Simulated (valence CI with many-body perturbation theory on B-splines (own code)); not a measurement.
## Level structure of Md⁸⁸⁺

Method: configuration interaction combined with many-body perturbation theory (CI+MBPT): three valence electrons over a frozen Dirac-Fock core [Ne], a basis of 11 s, 11 p, 9 d, 7 f, 5 g, 2 h, 1 i functions for each j, with the one-electron correlation potential Σ1, the two-electron term Σ2, the three-electron term Σ3, Breit, model QED; selected CI, second order for the rest (own B-spline code, finite nucleus).

The last digits are not significant, and no measured levels were compared; by estimate large intervals hold to a few tenths of a per cent, small ones and those within an open d or f shell to about a per cent.

Levels 46 to 70 of 70, with energies above the lowest level, (3s^2 3p1/2) J=1/2. "Leading %" is the weight of the configuration and term that name the level; weights of strongly mixed levels are sums over their largest components and can fall short. In the jj column 3d3/2^4 stands for four electrons in 3d with j = 3/2. Lifetimes count E1, E2, E3, M1 and M2 decay at the calculated energies, and are blank where another channel may lead or the interval is too uncertain; long ones can be off by a factor of two.

| No. | Configuration | Term | J | E (× 10³ cm⁻¹) | Leading % | Lifetime | Leading jj | Second component |
| --- | --- | --- | --- | --- | --- | --- | --- | --- |
| 46 | 3s3d² | ⁴F | 5/2 | 35305 | 25 | 8.75 fs | 3s 3d3/2^2 (59 %) | 17 % 3s3d² ²D |
| 47 | 3s3p3d | ²F° | 7/2 | 35381 | 70 | 18.5 fs | 3s 3p3/2 3d5/2 (100 %) | 18 % 3s3p3d ⁴D° |
| 48 | 3s3p3d | ²P° | 1/2 | 35463 | 82 | 295 fs | 3s 3p3/2 3d5/2 (99 %) | 9 % 3s3p3d ⁴D° |
| 49 | 3s3d² | ⁴P | 1/2 | 35516 | 38 | 8.98 fs | 3s 3d3/2^2 (72 %) | 26 % 3s3d² ²S |
| 50 | 3s3p3d | ²P° | 3/2 | 35605 | 72 | 17.9 fs | 3s 3p3/2 3d5/2 (100 %) | 10 % 3s3p3d ⁴P° |
| 51 | 3s3p3d | ²D° | 5/2 | 35625 | 61 | 18.7 fs | 3s 3p3/2 3d5/2 (98 %) | 22 % 3s3p3d ²F° |
| 52 | 3p3d² | ⁴G° | 5/2 | 36954 | 50 | 98.7 fs | 3p1/2 3d3/2^2 (100 %) | 37 % 3p3d² ²F° |
| 53 | 3p²3d | ⁴D | 7/2 | 37311 | 48 | 32.4 fs | 3p1/2 3p3/2 3d5/2 (93 %) | 27 % 3p²3d ⁴F |
| 54 | 3p²3d | ²G | 9/2 | 37358 | 54 | 83.4 fs | 3p1/2 3p3/2 3d5/2 (82 %) | 28 % 3p²3d ⁴F |
| 55 | 3p²3d | ²P | 3/2 | 37443 | 50 | 39.5 fs | 3p1/2 3p3/2 3d5/2 (90 %) | 19 % 3p²3d ⁴P |
| 56 | 3p²3d | ²D | 5/2 | 37467 | 38 | 61.7 fs | 3p1/2 3p3/2 3d5/2 (81 %) | 14 % 3p²3d ²F |
| 57 | 3p3d² | ²P° | 1/2 | 37507 | 50 | 29.4 fs | 3p1/2 3d3/2^2 (100 %) | 36 % 3p3d² ⁴D° |
| 58 | 3p3d² | ²D° | 3/2 | 37520 | 43 | 15.1 fs | 3p1/2 3d3/2^2 (100 %) | 32 % 3p3d² ⁴F° |
| 59 | 3s3d² | ⁴F | 7/2 | 37553 | 36 | 55.7 fs | 3p1/2 3p3/2 3d5/2 (51 %) | 29 % 3p²3d ²F |
| 60 | 3p²3d | ⁴P | 5/2 | 37640 | 43 | 29.4 fs | 3p1/2 3p3/2 3d5/2 (90 %) | 28 % 3p²3d ²F |
| 61 | 3p²3d | ²P | 1/2 | 37735 | 36 | 117 fs | 3p1/2 3p3/2 3d5/2 (71 %) | 30 % 3p²3d ²S |
| 62 | 3s3d² | ⁴F | 5/2 | 37743 | 56 | 25.3 fs | 3s 3d3/2 3d5/2 (95 %) | 17 % 3s3d² ⁴P |
| 63 | 3p²3d | ²D | 3/2 | 37807 | 44 | 31.0 fs | 3p1/2 3p3/2 3d5/2 (81 %) | 15 % 3p²3d ⁴D |
| 64 | 3s3d² | ⁴P | 3/2 | 37828 | 76 | 29.6 fs | 3s 3d3/2 3d5/2 (98 %) | 11 % 3s3d² ²D |
| 65 | 3s3d² | ⁴F | 7/2 | 37832 | 40 | 22.9 fs | 3s 3d3/2 3d5/2 (64 %) | 25 % 3s3d² ²G |
| 66 | 3s3d² | ²G | 9/2 | 37990 | 60 | 16.5 fs | 3s 3d3/2 3d5/2 (81 %) | 22 % 3s3d² ⁴F |
| 67 | 3s3d² | ²G | 7/2 | 38073 | 54 | 17.6 fs | 3s 3d3/2 3d5/2 (80 %) | 21 % 3s3d² ²F |
| 68 | 3s3d² | ²F | 5/2 | 38079 | 40 | 14.6 fs | 3s 3d3/2 3d5/2 (75 %) | 25 % 3s3d² ⁴P |
| 69 | 3s3d² | ²P | 3/2 | 38175 | 35 | 14.5 fs | 3s 3d3/2 3d5/2 (73 %) | 19 % 3s3d² ²D |
| 70 | 3s3d² | ²P | 1/2 | 38278 | 46 | 13.6 fs | 3s 3d3/2 3d5/2 (70 %) | 24 % 3s3d² ⁴P |

Where two levels of one J and parity lie close, their mixing, g and order are uncertain.

The calculation behind this took 82 s (wall time) on one thread of Arm Neoverse V2. The host was shared with other jobs.
